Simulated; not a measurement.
Reactions of C₂H₉FN₂Si, SMILES `CC[Si](N)(N)F`.

Calculated with an electronic-structure code (gas phase, PBE0-D4/def2-TZVP geometries, no zero-point term in ΔE). CCSD(T)/CBS is the MP2 limit (def2-TZVPP, def2-QZVPP) plus CCSD(T) − MP2 in def2-TZVPP, frozen cores. This one scheme is used for every species. Functionals use def2-TZVPP. B3LYP here is the variant with VWN-RPA as its local correlation; programs differ in this. For Se outer-core shells are correlated without core-valence functions, which leaves a few kJ/mol of doubt a bond. Scalar relativity is left out up to krypton. Each species was taken in one conformer, which may not be the lowest.

```csv
reaction,CCSD(T)/CBS(def2) (kcal/mol)
`CC[Si](N)(N)F` + `[SiH3][SeH]` → `CC[Se][SiH3]` + `N[SiH](N)F`,9.4
`CC[Si](N)(N)F` + HCl → `CC[Si](N)(N)Cl` + H–F,10.0
`CC[Si](N)(N)F` + H–F → `N[Si](N)(F)CF` + CH₄,?
`CC[Si](N)(N)F` + H₂O → `CC[Si](N)(O)F` + NH₃,-10.7
`CC[Si](N)(N)F` + `C[NH][AlH][OH]` → `CC[Si](N)(O)F` + `C[NH][AlH][NH2]`,0.5
`CC[Si](N)(N)F` → `N[SiH](N)F` + `C=C`,?
`CC[Si](N)(N)F` → `CCF` + `N[Si]N`,87.1
`CC[Si](N)(N)F` → `CC[Si]F` + `NN`,125.1
`CC[Si](N)(N)F` + `C#COC=C` → `C=C[Si](N)(N)F` + `C#COCC`,?
`CC[Si](N)(N)F` → `CN(C)[SiH](N)F`,25.2
```

Fill in the missing values. (An estimate is asked.)

Computed: `CC[Si](N)(N)F` + H–F → `N[Si](N)(F)CF` + CH₄: +14.3 kcal/mol; `CC[Si](N)(N)F` → `N[SiH](N)F` + `C=C`: +34.2 kcal/mol; `CC[Si](N)(N)F` + `C#COC=C` → `C=C[Si](N)(N)F` + `C#COCC`: -0.7 kcal/mol.

Largest T1 diagnostic: 0.013, for `C#COC=C`.

Wall times of runs on species here (2 to 15 atoms): PBE0-D4/def2-TZVPP single point (23 runs), 0.15 to 18 s each on 2 to 4 threads, plus one NVIDIA H100 GPU for 5 of the runs; PBE0-D4/def2-TZVP vibrational analysis (16 runs), 0.8 s to 5.9 min each on 2 to 4 threads. They ran on various AMD EPYC, Arm Neoverse and Intel Xeon processors (where recorded). Some hosts and some GPUs were shared, and the program was a development build.
